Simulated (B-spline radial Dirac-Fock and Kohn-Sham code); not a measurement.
# Am¹¹⁺: scattering cross sections and density moments

System: Am¹¹⁺, 1s2 2s2 2p6 3s2 3p6 3d10 4s2 4p6 4d10 4f14 5s2 5p6 5d10 5f2 6s2 6p2.

Input file task.json (cfg lists n, l and occupation; rrms is the nuclear radius in fm):

```json
{"items": [{
  "Z": 95,
  "q": 11,
  "cfg": [[1, 0, 2], [2, 0, 2], [2, 1, 6], [3, 0, 2], [3, 1, 6], [3, 2, 10], [4, 0, 2], [4, 1, 6], [4, 2, 10], [4, 3, 14], [5, 0, 2], [5, 1, 6], [5, 2, 10], [5, 3, 2], [6, 0, 2], [6, 1, 2]],
  "A": 243,
  "rrms": 5.9048,
  "do": ["scatter"],
  "s": [0.0, 0.04, 0.05, 0.07, 0.09, 0.11, 0.14, 0.18, 0.22, 0.28, 0.36, 0.46, 0.58, 0.74, 0.94, 1.19, 1.52, 1.92, 2.44, 3.1, 3.94, 5.01, 6.36],
  "pz": [0, 0.1, 0.2, 0.3, 0.4, 0.5, 0.6, 0.8, 1.0, 1.2, 1.4, 1.6, 1.8, 2.0, 2.5, 3.0, 4.0, 5.0, 7.0, 10.0, 15.0, 20.0, 30.0, 40.0, 60.0, 100.0],
  "hv_scatter": [5000, 10000, 20000, 30000, 50000, 200000, 500000, 1000000]
}]}
```

Run with: `python xray_run.py task.json out`

Model: Dirac-Fock densities. Program: a radial finite-basis atomic code.

```
Sum of ⟨r⟩                          : 34.30 bohr
Sum of ⟨r²⟩                         : 26.07 bohr²
Sum of ⟨1/r⟩                        : 827.59 per bohr
Langevin diamagnetic susceptibility : -20.7 × 10⁻⁶ cm³/mol
Lamb shielding (α²/3)Σ⟨1/r⟩         : 14690 ppm
```

Coherent scattering is the Thomson cross section weighted by f₀², without anomalous dispersion; incoherent scattering is Klein-Nishina weighted by S. The Lamb formula is the non-relativistic shielding expression. Electron correlation is left out.

| hν (keV) | coherent (b) | incoherent (b) | incoherent per electron (b) |
| --- | --- | --- | --- |
| 5 | 3521 | 5.712 | 0.0680 |
| 10 | 2265 | 11.90 | 0.142 |
| 20 | 1132 | 20.46 | 0.244 |
| 30 | 671.2 | 25.37 | 0.302 |
| 50 | 327.1 | 30.60 | 0.364 |
| 200 | 32.51 | 30.86 | 0.367 |
| 500 | 6.077 | 23.47 | 0.279 |
| 1000 | 1.614 | 17.49 | 0.208 |

Incoherent scattering overtakes coherent scattering between 200 and 500 keV.

Values without a named source are computed, but for edge energies of neutral atoms, which are taken from tables.
